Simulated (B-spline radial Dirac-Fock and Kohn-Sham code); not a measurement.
## Compton profile of Es³⁺

System: Es³⁺ in the configuration [Rn] 5f8 6d2 (not the ground configuration).

Calculated with a radial B-spline solver, using the impulse approximation on relativistic Hartree-Fock (Dirac-Fock) wave functions, averaged over the configuration. pz is in atomic units of momentum; subshell profiles are per electron, for a selection of subshells; open shells are spread over both j values by their weights.

```
 pz   J total   J 2p3/2   J 4p3/2   J 5p3/2   J 6d5/2
  0     9.765    0.0140    0.0714     0.149     0.380
0.2     9.717    0.0140    0.0714     0.149     0.380
0.3     9.653    0.0140    0.0714     0.149     0.380
0.4     9.555    0.0140    0.0714     0.149     0.378
0.5     9.418    0.0140    0.0714     0.149     0.373
0.6     9.237    0.0140    0.0714     0.148     0.363
0.8     8.746    0.0140    0.0714     0.147     0.323
  1     8.131    0.0140    0.0713     0.146     0.260
1.2     7.487    0.0140    0.0712     0.142     0.189
1.4     6.896    0.0140    0.0710     0.138     0.127
1.6     6.400    0.0140    0.0708     0.132    0.0789
1.8     5.999    0.0140    0.0705     0.124    0.0469
  2     5.674    0.0140    0.0700     0.115    0.0273
2.5     5.021    0.0140    0.0683    0.0894   0.00931
  3     4.416    0.0140    0.0657    0.0633   0.00732
  4     3.299    0.0140    0.0573    0.0263   0.00611
  5     2.550    0.0140    0.0459    0.0134   0.00307
  7     1.841    0.0139    0.0229    0.0114  0.000622
 10     1.200    0.0137   0.00694   0.00396  0.000477
 15    0.6047    0.0130   0.00520   0.00130  8.93e-05
 20    0.3491    0.0116   0.00258  0.000793  4.14e-05
 30    0.1432   0.00787  0.000407  0.000105  2.54e-05
 40   0.07006   0.00455  0.000360  8.81e-05  8.01e-06
 60   0.02339   0.00127  0.000139  3.53e-05    < 1e-6
100  0.005792  0.000115  1.21e-05  3.06e-06    < 1e-6
```

J(0) = 9.765. The 6p3/2 subshell gives the largest part, 15 %.

Mean momentum ⟨p⟩ by subshell (a.u.): 1s1/2 129, 2s1/2 45.8, 2p1/2 59.0, 2p3/2 45.1, 3s1/2 22.4, 3p1/2 26.6, 3p3/2 22.4, 3d3/2 26.9, 3d5/2 25.7, 4s1/2 12.0, 4p1/2 13.6, 4p3/2 11.9, 4d3/2 13.4, 4d5/2 12.9, 4f5/2 14.3, 4f7/2 14.0, 5s1/2 6.21, 5p1/2 6.70, 5p3/2 5.90, 5d3/2 6.07, 5d5/2 5.84, 5f5/2 5.03, 5f7/2 4.91, 6s1/2 2.72, 6p1/2 2.79, 6p3/2 2.35, 6d3/2 1.94, 6d5/2 1.85.
